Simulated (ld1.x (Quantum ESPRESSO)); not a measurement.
## Building the TM semilocal potential for mendelevium (Md) (LDA (PZ), scalar-relativistic).

* Element: Md
* Generator: ld1.x (Quantum ESPRESSO) 7.5
* Type: norm-conserving Troullier–Martins (semilocal form)
* Functional: LDA (PZ)
* Relativity: scalar-relativistic
* Frozen core: [Xe] 4f14 5d10 5f12
* Valence charge: 11
* Reference configuration: 6s2 6p6 6d1.5 7s1.5 7p0
* Partial waves: 6s (bound): rc 1.40 bohr; 6d (bound): rc 2.20 bohr; 6p (bound): rc 1.75 bohr
* Local potential: the p channel
* Core correction: none

Occupied shells without a wave of their own: 7s. They enter only through the test configuration that unscreens the potential.

All-electron outer shells of the reference configuration (LDA (PZ), scalar-relativistic, ld1.x):

```csv
shell,level (eV),outermost node (bohr),outermost maximum (bohr)
5d,-147.12,0.37,0.67
6s,-66.43,0.65,1.12
6p,-28.64,0.75,1.36
5f,-10.21,0.36,0.80
7s,-5.10,1.45,3.00
6d,-1.58,0.89,2.16
7p,-1.19,1.92,4.64
```

Task: Estimate the cutoffs (Ry, on a coarse ladder) from which the occupation-weighted sum of valence levels, in a spherical-Bessel basis at the reference potential, stays within 10 and 1 mRy of its value at 400 Ry.

Result: 80 Ry and 140 Ry.

Task: Which valence shell sets the plane-wave cutoff?

Result: 6s: its level needs 120 Ry to come within 1 mRy, against 70 Ry for 7s.

Its largest configuration-test error is -543 meV (6s1 6p6 6d1 7s2 7p0). 2 of 7 tests not solved or not reliable. Not counted: 6s2 6p6 6d1 7s1 7p1 (solver errors, printed error -15.2 eV); 6s2 6p6 6d1 7s0 7p1 (solver errors, printed error -2.5 eV).

Timing: the run behind this took 5.2 s on one thread (processor not recorded).
